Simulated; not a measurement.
Results of a calculation; reference values are marked as such.
Species: Th. Configuration: [Rn] 6d(up 1.75, down 0.25) 7s2 (fractional occupations, a model configuration).

Level of theory: non-relativistic Kohn-Sham, LDA (Slater exchange, Perdew-Wang correlation), spin-polarised, spherical densities, point nucleus; relativity is left out, which matters for an element this heavy (a radial shooting solver on a logarithmic mesh with Libxc functionals).

Energy parts (eV):
| part | energy |
|---|---|
| total | -662700.77 |
| kinetic | 662511.71 |
| electron-nucleus | -1572128.56 |
| Hartree | 258065.64 |
| exchange-correlation | -11149.56 |

Orbitals (lengths in bohr, moments of r in powers of bohr; <r^-3> diverges for s and p1/2):
orbital,occ.,eigenvalue (eV),<1/r>,<r^4>,<r^-3>,<r^2>
1s up,1,-95904.84,89.40,3.588e-07,-,0.0003776
1s down,1,-95904.84,89.40,3.588e-07,-,0.0003776
2s up,1,-16554.05,21.18,0.00005637,-,0.005808
2s down,1,-16554.02,21.18,0.00005637,-,0.005808
2p up,3,-16006.21,21.23,0.00003497,26250,0.004266
2p down,3,-16006.18,21.23,0.00003497,26250,0.004266
3s up,1,-4138.270,8.316,0.001829,-,0.03515
3s down,1,-4138.255,8.316,0.001829,-,0.03515
3p up,3,-3870.947,8.282,0.001590,5907,0.03209
3p down,3,-3870.933,8.282,0.001590,5907,0.03209
3d up,5,-3370.005,8.232,0.001021,1072,0.02434
3d down,5,-3369.985,8.232,0.001021,1072,0.02434
4s up,1,-1028.946,3.743,0.03625,-,0.1598
4s down,1,-1028.924,3.743,0.03625,-,0.1598
4p up,3,-906.7992,3.667,0.03751,1503,0.1608
4p down,3,-906.7754,3.667,0.03751,1503,0.1608
4d up,5,-679.0398,3.513,0.03969,249.2,0.1608
4d down,5,-679.0125,3.513,0.03969,249.2,0.1608
4f up,7,-364.5365,3.265,0.04283,62.81,0.1549
4f down,7,-364.5085,3.265,0.04283,62.81,0.1549
5s up,1,-225.4980,1.722,0.6627,-,0.6879
5s down,1,-225.4286,1.722,0.6626,-,0.6879
5p up,3,-179.1232,1.632,0.8142,349.7,0.7556
5p down,3,-179.0539,1.632,0.8138,349.6,0.7555
5d up,5,-98.6621,1.428,1.392,47.48,0.9620
5d down,5,-98.5834,1.429,1.388,47.50,0.9611
6s up,1,-36.4746,0.7486,15.86,-,3.331
6s down,1,-36.0378,0.7517,15.66,-,3.309
6p up,3,-23.2720,0.6638,26.29,59.87,4.216
6p down,3,-22.7440,0.6670,25.99,60.69,4.187
6d up,1.75,-4.9761,0.4498,158.0,4.428,9.496
6d down,0.25,-4.3685,0.4455,176.5,4.366,9.874
7s up,1,-3.8450,0.2753,801.8,-,23.04
7s down,1,-3.5246,0.2666,907.9,-,24.42

The highest occupied level is 7s down at -3.525 eV. The spin density at the nucleus is -0.0001 e/bohr^3 (1s -0.0067, 2s -0.0161, 3s -0.0214, 4s -0.0065, 5s 0.0253, 6s -0.8505, 7s 0.8757). Summed over all electrons, <r^2> = 119.5 bohr^2, which gives a Langevin (diamagnetic) susceptibility term of -94.7 x 10^-6 cm^3/mol. Virial ratio -V/T = 2.00029.

The calculation behind this took 0.18 s on one thread (processor not recorded).
